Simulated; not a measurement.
1,2-elimination

Start structure (C₃H₉Ga, singlet), relaxed at PBE0-D4/def2-TZVP:

```xyz
13
angstrom
Ga -0.0103 -0.0040 -0.0005
C 1.8491 -0.3337 0.5816
C -1.0100 -1.4149 -0.9556
H -0.9195 -2.3752 -0.4411
C -0.8502 1.7447 0.3732
H 2.1219 -1.3897 0.5449
H 2.5378 0.2133 -0.0709
H 2.0157 0.0377 1.5961
H -0.5841 -1.5525 -1.9550
H -2.0687 -1.1774 -1.0715
H -0.1136 2.5452 0.4657
H -1.5791 2.0193 -0.3923
H -1.3892 1.6870 1.3253
```

The step: C₃H₉Ga ([CH3][Ga]([CH3])[CH3]) → C₂H₅Ga ([CH2][Ga][CH3]) + CH₄; bonds formed: C2–H4; bonds broken: Ga1–C2, C3–H4. Program: an electronic-structure code. Basis: def2-TZVPP and def2-QZVPP. Cores are frozen in the correlated methods. Filled d shells of the heavier atoms are correlated. The def2 sets are not built for correlating such inner shells, so the correlated values are less sure here. Extrapolation: Hartree–Fock as exp(−7.88 √X), correlation as X^−2.97. Energies below are by CCSD(T) at an estimated basis limit (MP2 extrapolated from triple and quadruple zeta, plus CCSD(T) − MP2 in triple zeta).

Task: What are the electronic barrier and the energy of the step, from the start structure to the end structure? (Judge from chemistry; the value comes from the calculation.)

Result: The calculation gives: Barrier 3.476 eV; step energy 2.087 eV (uphill); reverse barrier, their difference, 1.389 eV. Barrier and step energy count from the start structure, the reverse barrier from the end structure.

The saddle point: One imaginary mode of 1600i cm⁻¹.
```csv
pair,start (Å),saddle (Å),end (Å)
C2–H4,3.59,1.41,1.09
Ga1–C2,1.98,2.28,3.12
C3–H4,1.09,1.56,3.22
```

Zero-point energy (harmonic, PBE0-D4): ZPE is 2.887 eV at the start and 2.770 eV at the saddle, so the barrier goes from 3.476 to 3.358 eV.

No T1 diagnostic of these runs exceeds 0.014. The restricted Hartree–Fock reference is unstable towards an unrestricted one at one or more of these structures.

Labels in which every atom is bracketed show which atoms are joined, not bond orders.

For scale, one of the runs: CCSD(T)/def2-TZVPP, 267 basis functions, launched by `dft run in.yaml --threads 8 --pin off --events-out ev --progress --plain --max-ram 19148MiB`. Time: 89 s of wall clock on 8 CPU threads of an Intel Xeon Platinum 8488C; the host was shared. Peak host memory: 6.9 GiB.
